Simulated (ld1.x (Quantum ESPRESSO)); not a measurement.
actinium (Ac): PAW pseudisation with PBE, fully relativistic reference atom.

Input for ld1.x (Quantum ESPRESSO) 7.5:

```
&input
   title='Ac', zed=89., rel=2, dft='PBE', iswitch=3,
   config='[Rn] 5f0 6d1 7s0 7p0', rel_dist='average',
   nld=7, rlderiv=4.95, eminld=-6.0, emaxld=5.0, deld=0.02
 /
 &inputp
   pseudotype=3, lpaw=.true., tm=.true., lloc=-2, rcloc=3.10,
   nlcc=.true., new_core_ps=.true.,
   which_augfun='PSQ', rmatch_augfun_nc=.true.,
   file_pseudopw='Ac.UPF', file_wfcaegen='ae.wfc', file_wfcncgen='nc.wfc', file_beta='beta', file_chi='chi', file_wfcusgen='us.wfc'
 /
8
6S  1  0   2.00   0.00  2.00  2.50  0.0
7S  2  0   0.00   0.00  2.00  2.50  0.0
6P  2  1   6.00   0.00  3.40  3.85  0.0
7P  3  1   0.00   0.00  3.40  3.85  0.0
6D  3  2   1.00   0.00  3.80  4.55  0.0
6D  3  2   0.00   0.05  3.80  4.55  0.0
5F  4  3   0.00   0.00  1.40  1.85  0.0
5F  4  3   0.00   3.20  1.40  1.85  0.0
 &test
   configts(1)='5f0 6s2 6p6 6d1 7s0 7p0'
 /
```

Command:

```bash
ld1.x < Ac.in > Ac.out
```

The program printed (shortened: banner, matrices, multipoles, cross overlaps and the repeated all-electron block are left out):

```
Program LD1 v.7.5
     --------------------------- All-electron run ----------------------------

     Ac
     dirac relativistic calculation

     atomic number is 89.00
     dft =PBE   lsd =0 sic =0 latt =0  beta=0.20 tr2=1.0E-14
     Exchange-correlation= PBE
                           (   1   4   3   4   0   0   0)
     mesh =1289 r(mesh) = 100.62127 a.u. xmin = -7.00 dx = 0.01250
     1 Ry =  13.60569312 eV, c = 137.03599908

     n l j   nl                  e(Ry)          e(Ha)          e(eV)
     Spin orbit split results
     1 0 0.5 1S 1( 2.00)     -7857.2806     -3928.6403   -106903.7489
     2 0 0.5 2S 1( 2.00)     -1449.6504      -724.8252    -19723.4982
     2 1 0.5 2P 1( 2.00)     -1396.0262      -698.0131    -18993.9047
     2 1 1.5 2P 1( 4.00)     -1157.0499      -578.5250    -15742.4665
     3 0 0.5 3S 1( 2.00)      -362.0946      -181.0473     -4926.5476
     3 1 0.5 3P 1( 2.00)      -337.8245      -168.9122     -4596.3361
     3 1 1.5 3P 1( 4.00)      -283.2535      -141.6267     -3853.8601
     4 0 0.5 4S 1( 2.00)       -90.6433       -45.3216     -1233.2647
     4 1 0.5 4P 1( 2.00)       -79.8379       -39.9189     -1086.2494
     4 1 1.5 4P 1( 4.00)       -65.8594       -32.9297      -896.0629
     3 2 1.5 3D 1( 4.00)      -244.4952      -122.2476     -3326.5266
     3 2 2.5 3D 1( 6.00)      -233.2439      -116.6219     -3173.4445
     5 0 0.5 5S 1( 2.00)       -20.1480       -10.0740      -274.1273
     5 1 0.5 5P 1( 2.00)       -16.0875        -8.0438      -218.8817
     5 1 1.5 5P 1( 4.00)       -12.9529        -6.4765      -176.2338
     4 2 1.5 4D 1( 4.00)       -48.5537       -24.2769      -660.6072
     4 2 2.5 4D 1( 6.00)       -45.9639       -22.9820      -625.3709
     6 0 0.5 6S 1( 2.00)        -3.8811        -1.9406       -52.8051
     5 2 1.5 5D 1( 4.00)        -7.0485        -3.5243       -95.9000
     5 2 2.5 5D 1( 6.00)        -6.5947        -3.2974       -89.7259
     4 3 2.5 4F 1( 6.00)       -23.2890       -11.6445      -316.8632
     4 3 3.5 4F 1( 8.00)       -22.6368       -11.3184      -307.9888
     6 1 0.5 6P 1( 2.00)        -2.7544        -1.3772       -37.4761
     6 1 1.5 6P 1( 4.00)        -2.2544        -1.1272       -30.6725
     5 3 2.5 5F 1( 0.00)        -0.9018        -0.4509       -12.2691
     5 3 3.5 5F 1( 0.00)        -0.8668        -0.4334       -11.7936
     6 2 1.5 6D 1( 0.40)        -1.0032        -0.5016       -13.6493
     6 2 2.5 6D 1( 0.60)        -0.9631        -0.4815       -13.1036
     7 0 0.5 7S 1( 0.00)        -1.0215        -0.5107       -13.8976
     7 1 0.5 7P 1( 0.00)        -0.7674        -0.3837       -10.4407
     7 1 1.5 7P 1( 0.00)        -0.6876        -0.3438        -9.3552
     Averaged results
     1 0     1S 1( 2.00)     -7857.2806     -3928.6403   -106903.7489
     2 0     2S 1( 2.00)     -1449.6504      -724.8252    -19723.4982
     2 1     2P 1( 6.00)     -1236.7087      -618.3544    -16826.2792
     3 0     3S 1( 2.00)      -362.0946      -181.0473     -4926.5476
     3 1     3P 1( 6.00)      -301.4438      -150.7219     -4101.3521
     4 0     4S 1( 2.00)       -90.6433       -45.3216     -1233.2647
     4 1     4P 1( 6.00)       -70.5189       -35.2594      -959.4584
     3 2     3D 1(10.00)      -237.7444      -118.8722     -3234.6773
     5 0     5S 1( 2.00)       -20.1480       -10.0740      -274.1273
     5 1     5P 1( 6.00)       -13.9978        -6.9989      -190.4498
     4 2     4D 1(10.00)       -46.9998       -23.4999      -639.4654
     6 0     6S 1( 2.00)        -3.8811        -1.9406       -52.8051
     5 2     5D 1(10.00)        -6.7762        -3.3881       -92.1956
     4 3     4F 1(14.00)       -22.9163       -11.4581      -311.7921
     6 1     6P 1( 6.00)        -2.4211        -1.2105       -32.9404
     5 3     5F 1( 0.00)        -0.8818        -0.4409       -11.9974
     6 2     6D 1( 1.00)        -0.9791        -0.4896       -13.3219
     7 0     7S 1( 0.00)        -1.0215        -0.5107       -13.8976
     7 1     7P 1( 0.00)        -0.7142        -0.3571        -9.7171

     final scf error:  2.7E-16 reached in  26 iterations

     Etot =  -51570.896384 Ry,  -25785.448192 Ha, -701657.790276 eV

     Ekin =   62205.333126 Ry,   31102.666563 Ha,  846346.673131 eV
     Encl = -132169.908350 Ry,  -66084.954175 Ha,-1798263.213098 eV
     Eh   =   19294.193883 Ry,    9647.096941 Ha,  262510.881022 eV
     Exc  =    -900.515043 Ry,    -450.257522 Ha,  -12252.131330 eV

     normalization and overlap integrals

     s(1S/1S) =  1.000000  <r> =   0.0143  <r2> =    0.0003  r(max) =   0.0086
     s(2S/2S) =  1.000000  <r> =   0.0594  <r2> =    0.0042  r(max) =   0.0510
     s(2P/2P) =  1.000000  <r> =   0.0483  <r2> =    0.0030  r(max) =   0.0373
     s(2P/2P) =  1.000000  <r> =   0.0581  <r2> =    0.0041  r(max) =   0.0456
     s(3S/3S) =  1.000000  <r> =   0.1545  <r2> =    0.0275  r(max) =   0.1439
     s(3P/3P) =  1.000000  <r> =   0.1455  <r2> =    0.0248  r(max) =   0.1335
     s(3P/3P) =  1.000000  <r> =   0.1632  <r2> =    0.0310  r(max) =   0.1513
     s(4S/4S) =  1.000000  <r> =   0.3374  <r2> =    0.1287  r(max) =   0.3203
     s(4P/4P) =  1.000000  <r> =   0.3365  <r2> =    0.1290  r(max) =   0.3163
     s(4P/4P) =  1.000000  <r> =   0.3724  <r2> =    0.1575  r(max) =   0.3495
     s(3D/3D) =  1.000000  <r> =   0.1410  <r2> =    0.0233  r(max) =   0.1164
     s(3D/3D) =  1.000000  <r> =   0.1463  <r2> =    0.0250  r(max) =   0.1208
     s(5S/5S) =  1.000000  <r> =   0.7147  <r2> =    0.5712  r(max) =   0.6780
     s(5P/5P) =  1.000000  <r> =   0.7480  <r2> =    0.6284  r(max) =   0.6951
     s(5P/5P) =  1.000000  <r> =   0.8280  <r2> =    0.7696  r(max) =   0.7683
     s(4D/4D) =  1.000000  <r> =   0.3710  <r2> =    0.1587  r(max) =   0.3409
     s(4D/4D) =  1.000000  <r> =   0.3819  <r2> =    0.1680  r(max) =   0.3495
     s(6S/6S) =  1.000000  <r> =   1.6003  <r2> =    2.8591  r(max) =   1.4716
     s(5D/5D) =  1.000000  <r> =   0.9447  <r2> =    1.0151  r(max) =   0.8491
     s(5D/5D) =  1.000000  <r> =   0.9742  <r2> =    1.0797  r(max) =   0.8705
     s(4F/4F) =  1.000000  <r> =   0.3761  <r2> =    0.1666  r(max) =   0.3009
     s(4F/4F) =  1.000000  <r> =   0.3817  <r2> =    0.1714  r(max) =   0.3046
     s(6P/6P) =  1.000000  <r> =   1.7985  <r2> =    3.6294  r(max) =   1.6062
     s(6P/6P) =  1.000000  <r> =   2.0212  <r2> =    4.5829  r(max) =   1.7974
     s(5F/5F) =  1.000000  <r> =   1.7943  <r2> =    4.0355  r(max) =   1.2354
     s(5F/5F) =  1.000000  <r> =   1.8481  <r2> =    4.2910  r(max) =   1.2666
     s(6D/6D) =  1.000000  <r> =   2.9052  <r2> =    9.6290  r(max) =   2.4263
     s(6D/6D) =  1.000000  <r> =   3.0067  <r2> =   10.3066  r(max) =   2.5190
     s(7S/7S) =  1.000000  <r> =   3.7624  <r2> =   15.7426  r(max) =   3.4431
     s(7P/7P) =  1.000000  <r> =   4.4258  <r2> =   21.7878  r(max) =   4.0506
     s(7P/7P) =  1.000000  <r> =   4.8513  <r2> =   26.1357  r(max) =   4.4766

     ------------------------ End of All-electron run ------------------------

     --------------------- Generating PAW atomic setup --------------------

      Generating local potential from pseudized AE potential:
      Matching radius rcloc =   3.1000
      Enforcing V''(0)=0 (lloc=-2)

      Local pseudo, rcloc= 3.115 Estimated cut-off energy=     3.27 Ry

      Computing core charge for nlcc:

       r > 1.30 : true rho core
      Core charge pseudized with two Bessel functions
      Integrated core pseudo-charge :  24.16

     Fully relativistic calculation: |psi|^2

     Wfc 6S LC norm =  0.99975733 SC norm =  0.00024267 missing  0.00000000
     Speed at rcutus      0.443 a.u.,  v/c =  0.003234,  (v/c)^2 = -0.00001046

     Wfc 7S LC norm =  0.99995196 SC norm =  0.00004750 missing  0.00000053
     Speed at rcutus      0.514 a.u.,  v/c =  0.003751,  (v/c)^2 =  0.00001407

     Wfc 6P LC norm =  0.99980898 SC norm =  0.00019102 missing  0.00000000
     Speed at rcutus      0.133 a.u.,  v/c =  0.000972,  (v/c)^2 = -0.00000094

     Wfc 6P LC norm =  0.99984818 SC norm =  0.00015181 missing  0.00000001
     Speed at rcutus      0.171 a.u.,  v/c =  0.001248,  (v/c)^2 = -0.00000156

     Wfc 7P LC norm =  0.99996492 SC norm =  0.00003484 missing  0.00000023
     Speed at rcutus      0.435 a.u.,  v/c =  0.003171,  (v/c)^2 =  0.00001005

     Wfc 7P LC norm =  0.99996999 SC norm =  0.00002831 missing  0.00000170
     Speed at rcutus      0.410 a.u.,  v/c =  0.002993,  (v/c)^2 =  0.00000896

     Wfc 6D LC norm =  0.99992784 SC norm =  0.00007212 missing  0.00000003
     Speed at rcutus      0.096 a.u.,  v/c =  0.000700,  (v/c)^2 =  0.00000049

     Wfc 6D LC norm =  0.99993254 SC norm =  0.00006707 missing  0.00000038
     Speed at rcutus      0.122 a.u.,  v/c =  0.000892,  (v/c)^2 =  0.00000079

     Wfc 5F LC norm =  0.99980242 SC norm =  0.00019758 missing  0.00000000
     Speed at rcutus      1.253 a.u.,  v/c =  0.009142,  (v/c)^2 =  0.00008357

     Wfc 5F LC norm =  0.99981246 SC norm =  0.00018746 missing  0.00000008
     Speed at rcutus      1.263 a.u.,  v/c =  0.009218,  (v/c)^2 =  0.00008497
      Wfc-us  6S rcutus= 2.488  Estimated cut-off energy=     8.96 Ry
      Wfc-us  7S rcutus= 2.488  Estimated cut-off energy=    18.00 Ry
      Wfc-us  6P rcutus= 3.805  Estimated cut-off energy=     6.33 Ry
      Wfc-us  6P rcutus= 3.805  Estimated cut-off energy=     6.19 Ry
      Wfc-us  7P rcutus= 3.805  Estimated cut-off energy=     5.05 Ry
      Wfc-us  7P rcutus= 3.805  Estimated cut-off energy=     4.82 Ry
      Wfc-us  6D rcutus= 4.533  Estimated cut-off energy=     5.90 Ry
      Wfc-us  6D rcutus= 4.533  Estimated cut-off energy=     5.88 Ry
      Wfc-us  6D rcutus= 4.533  Estimated cut-off energy=     5.25 Ry
      Wfc-us  6D rcutus= 4.533  Estimated cut-off energy=     5.16 Ry
      Wfc-us  5F rcutus= 1.843  Estimated cut-off energy=    45.91 Ry
      Wfc-us  5F rcutus= 1.843  Estimated cut-off energy=    45.82 Ry
      Wfc-us  5F rcutus= 1.843  Estimated cut-off energy=    80.43 Ry
      Wfc-us  5F rcutus= 1.843  Estimated cut-off energy=    80.07 Ry

     Required augmentation: PSQ   radius:    4.550000

     Q pseudized with Bessel functions
     Expected ecutrho=     307.7458 due to l1=  2   l2=  3

     Estimated PAW energy = -947.834106 Ryd

     ------------------- End of pseudopotential generation -------------------

     Computing logarithmic derivative in   4.97852

       Warning: n=3, l=1 expected 1 nodes, found 0
       Setting wfc to zero for this iteration
       (This warning will only be printed once per wavefunction)

     Computing logarithmic derivative in   4.97852
     Computing the partial wave expansion
     R is outside the sphere for l=    0 j= 0.50
     R is outside the sphere for l=    0 j= 0.50
     R is outside the sphere for l=    1 j= 0.50
     R is outside the sphere for l=    1 j= 0.50
     R is outside the sphere for l=    1 j= 1.50
     R is outside the sphere for l=    1 j= 1.50
     R is outside the sphere for l=    2 j= 1.50
     R is outside the sphere for l=    2 j= 1.50
     R is outside the sphere for l=    2 j= 2.50
     R is outside the sphere for l=    2 j= 2.50
     R is outside the sphere for l=    3 j= 2.50
     R is outside the sphere for l=    3 j= 2.50
     R is outside the sphere for l=    3 j= 3.50
     R is outside the sphere for l=    3 j= 3.50

     ---------------------- Testing the pseudopotential ----------------------

     Ac
     dirac relativistic calculation

     atomic number is 89.00   valence charge is 11.00
     dft = SLA  PW   PBX  PBC   lsd =0 sic =0 latt =0  beta=0.20 tr2=1.0E-14
     mesh =1289 r(mesh) = 100.62127 xmin = -7.00 dx = 0.01250

     n l  j  nl             e AE (Ry)       e PS (Ry)    De AE-PS (Ry)
     4 3 2.5 5F   1( 0.00)       -0.90176       -0.90176       -0.00000
     4 3 3.5 5F   1( 0.00)       -0.86682       -0.86682        0.00000
     1 0 0.5 6S   1( 2.00)       -3.88110       -3.88110       -0.00000
     2 1 0.5 6P   1( 2.00)       -2.75445       -2.75445       -0.00000
     2 1 1.5 6P   1( 4.00)       -2.25439       -2.25439       -0.00000
     3 2 1.5 6D   1( 0.40)       -1.00320       -1.00320       -0.00000
     3 2 2.5 6D   1( 0.60)       -0.96310       -0.96310       -0.00000
     2 0 0.5 7S   1( 0.00)       -1.02146       -1.02146        0.00000
     3 1 0.5 7P   1( 0.00)       -0.76738       -0.29521       -0.47217  !
     3 1 1.5 7P   1( 0.00)       -0.68760       -0.68760        0.00000

     eps = 1.1E-16  iter =  3

     Etot =  -51570.896384 Ry,  -25785.448192 Ha, -701657.790276 eV
     Etotps =  -947.834105 Ry,    -473.917053 Ha,  -12895.939970 eV

     Ekin =     127.240903 Ry,      63.620451 Ha,    1731.200676 eV
     Encl =    -211.557158 Ry,    -105.778579 Ha,   -2878.381768 eV
     Ehrt =      36.997194 Ry,      18.498597 Ha,     503.372470 eV
     Ecxc =    -900.515045 Ry,    -450.257522 Ha,  -12252.131348 eV
     (Ecc =     -59.513873 Ry,     -29.756937 Ha,    -809.727497 eV)

     ---------------------- End of pseudopotential test ----------------------
```

Generation and configuration tests took about 3.1 s on one core of a shared server CPU.

Transferability test of the new file with ld1.x, input:

```
&input
   title='Ac', zed=89., rel=2, dft='PBE', iswitch=2,
   config='[Rn] 5f0 6d1 7s0 7p0', rel_dist='average'
 /
 &test
   file_pseudo='Ac.UPF', nconf=8,
   configts(1)='5f0 6s2 6p6 6d1 7s0 7p0',
   configts(2)='5f0 6s2 6p6 6d1 7s2 7p0',
   configts(3)='5f0 6s2 6p6 6d1 7s1 7p0',
   configts(4)='5f0 6s2 6p6 6d0 7s0 7p0',
   configts(5)='5f0 6s2 6p5 6d1 7s2 7p0',
   configts(6)='5f0 6s2 6p6 6d2 7s1 7p0',
   configts(7)='5f0 6s2 6p6 6d1.5 7s1.5 7p0',
   configts(8)='5f0 6s2 6p6 6d0 7s2 7p0'
 /
```

```bash
ld1.x < Ac.test.in > Ac.test.out
```

Pseudopotential blocks of its output, shortened (energy terms left out; the distinct warnings before each block abridged to one line each):

```
     Warning: n=3, l=1 expected 1 nodes, found 0
     ---------------------- Testing the pseudopotential ----------------------

     n l  j  nl             e AE (Ry)       e PS (Ry)    De AE-PS (Ry)
     4 3 2.5 5F   1( 0.00)       -0.90176       -0.90176       -0.00000
     4 3 3.5 5F   1( 0.00)       -0.86682       -0.86682        0.00000
     1 0 0.5 6S   1( 2.00)       -3.88110       -3.88110       -0.00000
     2 1 0.5 6P   1( 2.00)       -2.75445       -2.75445       -0.00000
     2 1 1.5 6P   1( 4.00)       -2.25439       -2.25439       -0.00000
     3 2 1.5 6D   1( 0.40)       -1.00320       -1.00320       -0.00000
     3 2 2.5 6D   1( 0.60)       -0.96310       -0.96310       -0.00000
     2 0 0.5 7S   1( 0.00)       -1.02146       -1.02146        0.00000
     3 1 0.5 7P   1( 0.00)       -0.76738       -0.76738        0.00000
     3 1 1.5 7P   1( 0.00)       -0.68760       -0.68760        0.00000

     eps = 1.1E-16  iter =  3

     Etot =  -51570.896384 Ry,  -25785.448192 Ha, -701657.790276 eV
     Etotps =  -947.834105 Ry,    -473.917053 Ha,  -12895.939970 eV

     ---------------------- End of pseudopotential test ----------------------
```

The test run then stopped with an error in new_paw_hamiltonian: “negative rho”.
